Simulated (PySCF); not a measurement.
PySCF input file for H3Si2, SMILES [Si][SiH3] (connectivity only; charge and spin as stated), neutral, multiplicity 2, r2SCAN/def2-TZVPD. Coordinates come from a B3LYP-D3(BJ)/def2-TZVP optimisation. The isomer is the one that the SMILES or the coordinates give; other isomers of the formula were not compared.

```python
import numpy as np
from pyscf import gto, scf, dft, lo
from pyscf.data import radii
from pyscf.prop.polarizability import uks as pol

mol = gto.M(
    atom='''
    Si   -1.35773758   -0.01081595   -0.00000000
    Si    1.02430068   -0.00878763   -0.00000000
    H     1.67951924   -0.59233895    1.20092212
    H     1.30907816    1.45912787    0.00000007
    H     1.67951924   -0.59233884   -1.20092217
    ''',
    basis='def2-TZVPD',
    charge=0,
    spin=1,
    max_memory=1600,
    verbose=4,
)
mf = dft.UKS(mol, xc='r2scan').density_fit(auxbasis='def2-universal-jkfit')
mf.grids.level = 4
mf.conv_tol = 1e-10
mf.max_cycle = 100
mf.kernel()
fine, coarse = mf.grids, dft.Grids(mol).set(level=1).build(with_non0tab=True)
for _ in range(3):  # follow internal instabilities
    mf.grids = coarse
    mo, _, stable, _ = mf.stability(return_status=True, nroots=4)
    mf.grids = fine
    if stable:
        break
    mf.kernel(mf.make_rdm1(mo, mf.mo_occ))
mf.analyze()

# [left out here: the lines that compute and print the populations, bond orders and multipoles]
```

It prints:

```
PySCF version 2.14.0

[INPUT] verbose = 4
[INPUT] num. atoms = 5
[INPUT] num. electrons = 31
[INPUT] charge = 0
[INPUT] spin (= nelec alpha-beta = 2S) = 1
[INPUT] symmetry False subgroup None
[INPUT] Mole.unit = angstrom
[INPUT] Symbol           X                Y                Z      unit          X                Y                Z       unit  Magmom
[INPUT]  1 Si    -1.357737580000  -0.010815950000   0.000000000000 AA   -2.565752175230  -0.020439183277   0.000000000000 Bohr   0.0
[INPUT]  2 Si     1.024300680000  -0.008787630000   0.000000000000 AA    1.935647754406  -0.016606213984   0.000000000000 Bohr   0.0
[INPUT]  3 H      1.679519240000  -0.592338950000   1.200922120000 AA    3.173831384538  -1.119358388412   2.269413903732 Bohr   0.0
[INPUT]  4 H      1.309078160000   1.459127870000   0.000000070000 AA    2.473799198050   2.757352055020   0.000000132281 Bohr   0.0
[INPUT]  5 H      1.679519240000  -0.592338840000  -1.200922170000 AA    3.173831384538  -1.119358180543  -2.269413998218 Bohr   0.0

nuclear repulsion = 66.0184471578633
number of shells = 45
number of NR pGTOs = 171
number of NR cGTOs = 113
basis = def2-TZVPD
ecp = {}


[settings echo left out]
init E= -580.467818383762
  alpha nocc = 16  HOMO = -0.151156406835302  LUMO = -0.146932816056998
  beta  nocc = 15  HOMO = -0.237036716066246  LUMO = -0.151156406835302

WARN: HOMO -0.151156406835302 >= LUMO -0.151156406835302

cycle= 1 E= -580.623972185583  delta_E= -0.156  |g|= 0.135  |ddm|= 1.18
  alpha nocc = 16  HOMO = -0.200923708339557  LUMO = -0.133666080649995
  beta  nocc = 15  HOMO = -0.228147230496713  LUMO = -0.165155569695608
  HOMO = -0.20092370834  LUMO = -0.165155569696  gap/eV = 0.97330
cycle= 2 E= -580.620310802479  delta_E= 0.00366  |g|= 0.139  |ddm|= 0.431
  alpha nocc = 16  HOMO = -0.178291868509149  LUMO = -0.105790224997197
  beta  nocc = 15  HOMO = -0.216508704332897  LUMO = -0.140849136611585
  HOMO = -0.178291868509  LUMO = -0.140849136612  gap/eV = 1.01887
[...]
MO #112 energy= 9.67375286736216   | 9.67682390247188   occ= 0 | 0
MO #113 energy= 10.6483941750644   | 10.6493862888641   occ= 0 | 0

To work with the spin densities directly, `use mulliken_meta_spin()` only printing them here.

 ** Mulliken spin pop alpha/beta on meta-lowdin orthogonal AOs **
 ** Mulliken Spin Density (per AO)  **
spin_pop of  0 Si 1s       -0.00000
spin_pop of  0 Si 2s        0.00001
spin_pop of  0 Si 3s        0.02035
spin_pop of  0 Si 4s       -0.00023
spin_pop of  0 Si 5s        0.00003
spin_pop of  0 Si 6s        0.00001
spin_pop of  0 Si 2px       0.00000
spin_pop of  0 Si 2py       0.00000
spin_pop of  0 Si 2pz       0.00001
spin_pop of  0 Si 3px      -0.00352
spin_pop of  0 Si 3py       0.00937
spin_pop of  0 Si 3pz       0.93252
spin_pop of  0 Si 4px      -0.00019
spin_pop of  0 Si 4py      -0.00008
spin_pop of  0 Si 4pz       0.00126
spin_pop of  0 Si 5px       0.00001
spin_pop of  0 Si 5py       0.00000
spin_pop of  0 Si 5pz       0.00002
spin_pop of  0 Si 6px      -0.00000
spin_pop of  0 Si 6py       0.00000
spin_pop of  0 Si 6pz       0.00003
spin_pop of  0 Si 3dxy     -0.00001
spin_pop of  0 Si 3dyz      0.00005
spin_pop of  0 Si 3dz^2    -0.00065
spin_pop of  0 Si 3dxz      0.00352
spin_pop of  0 Si 3dx2-y2    0.00038
spin_pop of  0 Si 4dxy     -0.00002
spin_pop of  0 Si 4dyz      0.00001
spin_pop of  0 Si 4dz^2     0.00003
spin_pop of  0 Si 4dxz     -0.00000
spin_pop of  0 Si 4dx2-y2    0.00001
spin_pop of  0 Si 5dxy      0.00001
spin_pop of  0 Si 5dyz      0.00000
spin_pop of  0 Si 5dz^2     0.00002
spin_pop of  0 Si 5dxz      0.00016
spin_pop of  0 Si 5dx2-y2    0.00001
spin_pop of  0 Si 4f-3      0.00000
spin_pop of  0 Si 4f-2      0.00000
spin_pop of  0 Si 4f-1     -0.00001
spin_pop of  0 Si 4f+0      0.00000
spin_pop of  0 Si 4f+1     -0.00047
spin_pop of  0 Si 4f+2      0.00003
spin_pop of  0 Si 4f+3      0.00002
spin_pop of  1 Si 1s        0.00000
spin_pop of  1 Si 2s        0.00000
spin_pop of  1 Si 3s       -0.00618
spin_pop of  1 Si 4s       -0.00005
spin_pop of  1 Si 5s        0.00006
spin_pop of  1 Si 6s        0.00003
spin_pop of  1 Si 2px      -0.00000
spin_pop of  1 Si 2py      -0.00000
spin_pop of  1 Si 2pz      -0.00000
spin_pop of  1 Si 3px      -0.01982
spin_pop of  1 Si 3py      -0.00322
spin_pop of  1 Si 3pz       0.00207
spin_pop of  1 Si 4px      -0.00032
spin_pop of  1 Si 4py      -0.00005
spin_pop of  1 Si 4pz       0.00027
spin_pop of  1 Si 5px       0.00009
spin_pop of  1 Si 5py       0.00001
spin_pop of  1 Si 5pz       0.00020
spin_pop of  1 Si 6px       0.00000
spin_pop of  1 Si 6py       0.00000
spin_pop of  1 Si 6pz       0.00000
spin_pop of  1 Si 3dxy      0.00008
spin_pop of  1 Si 3dyz     -0.00008
spin_pop of  1 Si 3dz^2    -0.00048
spin_pop of  1 Si 3dxz      0.00538
spin_pop of  1 Si 3dx2-y2    0.00014
spin_pop of  1 Si 4dxy      0.00003
spin_pop of  1 Si 4dyz      0.00004
spin_pop of  1 Si 4dz^2     0.00005
spin_pop of  1 Si 4dxz      0.00001
spin_pop of  1 Si 4dx2-y2   -0.00008
spin_pop of  1 Si 5dxy     -0.00001
spin_pop of  1 Si 5dyz      0.00010
spin_pop of  1 Si 5dz^2     0.00000
spin_pop of  1 Si 5dxz      0.00016
spin_pop of  1 Si 5dx2-y2    0.00003
spin_pop of  1 Si 4f-3      0.00001
spin_pop of  1 Si 4f-2      0.00018
spin_pop of  1 Si 4f-1     -0.00002
spin_pop of  1 Si 4f+0      0.00003
spin_pop of  1 Si 4f+1     -0.00009
spin_pop of  1 Si 4f+2      0.00009
spin_pop of  1 Si 4f+3      0.00005
spin_pop of  2 H 1s        0.03015
spin_pop of  2 H 2s        0.00012
spin_pop of  2 H 3s        0.00039
spin_pop of  2 H 2px      -0.00005
spin_pop of  2 H 2py       0.00006
spin_pop of  2 H 2pz       0.00019
spin_pop of  2 H 3px       0.00014
spin_pop of  2 H 3py       0.00002
spin_pop of  2 H 3pz       0.00013
spin_pop of  3 H 1s       -0.00376
spin_pop of  3 H 2s       -0.00004
spin_pop of  3 H 3s       -0.00000
spin_pop of  3 H 2px       0.00006
spin_pop of  3 H 2py       0.00001
spin_pop of  3 H 2pz       0.00001
spin_pop of  3 H 3px       0.00006
spin_pop of  3 H 3py       0.00000
spin_pop of  3 H 3pz       0.00001
spin_pop of  4 H 1s        0.03015
spin_pop of  4 H 2s        0.00012
spin_pop of  4 H 3s        0.00039
spin_pop of  4 H 2px      -0.00005
spin_pop of  4 H 2py       0.00006
spin_pop of  4 H 2pz       0.00019
spin_pop of  4 H 3px       0.00014
spin_pop of  4 H 3py       0.00002
spin_pop of  4 H 3pz       0.00013
 ** Mulliken Spin Density (per atom)  **
spin density of  0 Si =      0.96268
spin density of  1 Si =     -0.02130
spin density of  2 H =      0.03114
spin density of  3 H =     -0.00366
spin density of  4 H =      0.03114
 ** Mulliken pop alpha/beta on meta-lowdin orthogonal AOs **
 ** Mulliken pop       alpha | beta **
pop of  0 Si 1s        0.99999 | 0.99999
pop of  0 Si 2s        0.99988 | 0.99988
pop of  0 Si 3s        0.92920 | 0.90885
pop of  0 Si 4s        0.00353 | 0.00376
pop of  0 Si 5s        0.00010 | 0.00007
pop of  0 Si 6s        0.00006 | 0.00005
pop of  0 Si 2px       0.99995 | 0.99995
pop of  0 Si 2py       0.99992 | 0.99992
pop of  0 Si 2pz       0.99995 | 0.99994
pop of  0 Si 3px       0.54272 | 0.54624
pop of  0 Si 3py       0.02800 | 0.01862
pop of  0 Si 3pz       0.93961 | 0.00710
pop of  0 Si 4px       0.00110 | 0.00129
pop of  0 Si 4py       0.00043 | 0.00051
pop of  0 Si 4pz       0.00173 | 0.00047
pop of  0 Si 5px       0.00006 | 0.00006
pop of  0 Si 5py       0.00004 | 0.00004
pop of  0 Si 5pz       0.00003 | 0.00002
pop of  0 Si 6px       0.00002 | 0.00002
pop of  0 Si 6py       0.00000 | 0.00000
pop of  0 Si 6pz       0.00003 | 0.00000
pop of  0 Si 3dxy      0.00033 | 0.00034
pop of  0 Si 3dyz      0.00007 | 0.00002
pop of  0 Si 3dz^2     0.00309 | 0.00375
pop of  0 Si 3dxz      0.00353 | 0.00000
pop of  0 Si 3dx2-y2    0.00523 | 0.00485
pop of  0 Si 4dxy      0.00023 | 0.00025
pop of  0 Si 4dyz      0.00002 | 0.00001
pop of  0 Si 4dz^2     0.00006 | 0.00004
pop of  0 Si 4dxz      0.00031 | 0.00031
pop of  0 Si 4dx2-y2    0.00004 | 0.00002
pop of  0 Si 5dxy      0.00011 | 0.00010
pop of  0 Si 5dyz      0.00000 | 0.00000
pop of  0 Si 5dz^2     0.00003 | 0.00000
pop of  0 Si 5dxz      0.00019 | 0.00003
pop of  0 Si 5dx2-y2    0.00003 | 0.00002
pop of  0 Si 4f-3      0.00001 | 0.00001
pop of  0 Si 4f-2      0.00001 | 0.00001
pop of  0 Si 4f-1      0.00000 | 0.00001
pop of  0 Si 4f+0      0.00001 | 0.00000
pop of  0 Si 4f+1      0.00004 | 0.00051
pop of  0 Si 4f+2      0.00003 | 0.00000
pop of  0 Si 4f+3      0.00018 | 0.00016
pop of  1 Si 1s        0.99999 | 0.99999
pop of  1 Si 2s        0.99988 | 0.99988
pop of  1 Si 3s        0.55833 | 0.56450
pop of  1 Si 4s        0.00171 | 0.00176
pop of  1 Si 5s        0.00057 | 0.00051
pop of  1 Si 6s        0.00017 | 0.00015
pop of  1 Si 2px       0.99995 | 0.99995
pop of  1 Si 2py       0.99994 | 0.99994
pop of  1 Si 2pz       0.99994 | 0.99994
pop of  1 Si 3px       0.44901 | 0.46883
pop of  1 Si 3py       0.42727 | 0.43049
pop of  1 Si 3pz       0.43677 | 0.43470
pop of  1 Si 4px       0.00310 | 0.00342
pop of  1 Si 4py       0.00281 | 0.00286
pop of  1 Si 4pz       0.00303 | 0.00276
pop of  1 Si 5px       0.00019 | 0.00010
pop of  1 Si 5py       0.00008 | 0.00007
pop of  1 Si 5pz       0.00030 | 0.00010
pop of  1 Si 6px       0.00001 | 0.00001
pop of  1 Si 6py       0.00001 | 0.00001
pop of  1 Si 6pz       0.00002 | 0.00001
pop of  1 Si 3dxy      0.00022 | 0.00014
pop of  1 Si 3dyz      0.00164 | 0.00171
pop of  1 Si 3dz^2     0.00280 | 0.00328
pop of  1 Si 3dxz      0.00643 | 0.00105
pop of  1 Si 3dx2-y2    0.00349 | 0.00335
pop of  1 Si 4dxy      0.00030 | 0.00027
pop of  1 Si 4dyz      0.00038 | 0.00034
pop of  1 Si 4dz^2     0.00040 | 0.00035
pop of  1 Si 4dxz      0.00074 | 0.00073
pop of  1 Si 4dx2-y2    0.00050 | 0.00058
pop of  1 Si 5dxy      0.00008 | 0.00009
pop of  1 Si 5dyz      0.00018 | 0.00009
pop of  1 Si 5dz^2     0.00008 | 0.00008
pop of  1 Si 5dxz      0.00029 | 0.00013
pop of  1 Si 5dx2-y2    0.00013 | 0.00010
pop of  1 Si 4f-3      0.00016 | 0.00015
pop of  1 Si 4f-2      0.00019 | 0.00001
pop of  1 Si 4f-1      0.00032 | 0.00035
pop of  1 Si 4f+0      0.00005 | 0.00002
pop of  1 Si 4f+1      0.00040 | 0.00049
pop of  1 Si 4f+2      0.00010 | 0.00001
pop of  1 Si 4f+3      0.00031 | 0.00026
pop of  2 H 1s        0.54926 | 0.51911
pop of  2 H 2s        0.00163 | 0.00152
pop of  2 H 3s        0.00057 | 0.00018
pop of  2 H 2px       0.00041 | 0.00046
pop of  2 H 2py       0.00037 | 0.00031
pop of  2 H 2pz       0.00117 | 0.00097
pop of  2 H 3px       0.00050 | 0.00036
pop of  2 H 3py       0.00035 | 0.00033
pop of  2 H 3pz       0.00037 | 0.00024
pop of  3 H 1s        0.52416 | 0.52792
pop of  3 H 2s        0.00151 | 0.00156
pop of  3 H 3s        0.00024 | 0.00024
pop of  3 H 2px       0.00022 | 0.00016
pop of  3 H 2py       0.00137 | 0.00136
pop of  3 H 2pz       0.00009 | 0.00008
pop of  3 H 3px       0.00045 | 0.00039
pop of  3 H 3py       0.00020 | 0.00020
pop of  3 H 3pz       0.00034 | 0.00033
pop of  4 H 1s        0.54926 | 0.51911
pop of  4 H 2s        0.00163 | 0.00152
pop of  4 H 3s        0.00057 | 0.00018
pop of  4 H 2px       0.00041 | 0.00046
pop of  4 H 2py       0.00037 | 0.00031
pop of  4 H 2pz       0.00117 | 0.00097
pop of  4 H 3px       0.00050 | 0.00036
pop of  4 H 3py       0.00035 | 0.00033
pop of  4 H 3pz       0.00037 | 0.00024
In total            16.00000 | 15.00000
 [note: PySCF takes these on meta-Lowdin orbitals]
 ** Mulliken atomic charges   ( Nelec_alpha | Nelec_beta ) **
charge of  0Si =      0.04286  (     7.45991      6.49723 )
charge of  1Si =      0.17417  (     6.90227      6.92356 )
charge of  2H =     -0.07811  (     0.55463      0.52349 )
charge of  3H =     -0.06080  (     0.52857      0.53223 )
charge of  4H =     -0.07811  (     0.55463      0.52349 )
Dipole moment(X, Y, Z, Debye): -0.07940, -0.19943, -0.00000
Mulliken charges [-0.0375  0.0998 -0.022  -0.0183 -0.022 ] spin [ 1.0039 -0.046   0.0254 -0.0086  0.0254]
lowdin charges [ 0.2695  0.1678 -0.1495 -0.1382 -0.1495] spin [ 0.8174  0.1552  0.0163 -0.0051  0.0163]
meta_lowdin charges [ 0.0429  0.1742 -0.0781 -0.0608 -0.0781] spin [ 0.9627 -0.0213  0.0311 -0.0037  0.0311]
bond order Si1-Si2: Mayer 0.896, Wiberg (Lowdin) 1.713
bond order Si1-H3: Mayer 0.040, Wiberg (Lowdin) 0.162
bond order Si2-H3: Mayer 0.856, Wiberg (Lowdin) 0.989
bond order Si1-H4: Mayer 0.053, Wiberg (Lowdin) 0.202
bond order Si2-H4: Mayer 0.846, Wiberg (Lowdin) 0.967
bond order H3-H4: Mayer 0.013, Wiberg (Lowdin) 0.129
bond order Si1-H5: Mayer 0.040, Wiberg (Lowdin) 0.162
bond order Si2-H5: Mayer 0.856, Wiberg (Lowdin) 0.989
bond order H3-H5: Mayer 0.016, Wiberg (Lowdin) 0.135
bond order H4-H5: Mayer 0.013, Wiberg (Lowdin) 0.129
dipole / D [-0.0794 -0.1994 -0.    ] traceless quadrupole (Buckingham) / D A [[-3.5342  0.5347  0.    ]
 [ 0.5347  4.8156  0.    ]
 [ 0.      0.     -1.2813]]
ESP charges [-0.0861  0.4699 -0.1387 -0.1064 -0.1387]
Isotropic polarizability 70.6227560912
Polarizability anisotropy 34.6692745763
```

The calculation finished and met its thresholds.

Cost: very roughly 2.7 core-minutes.
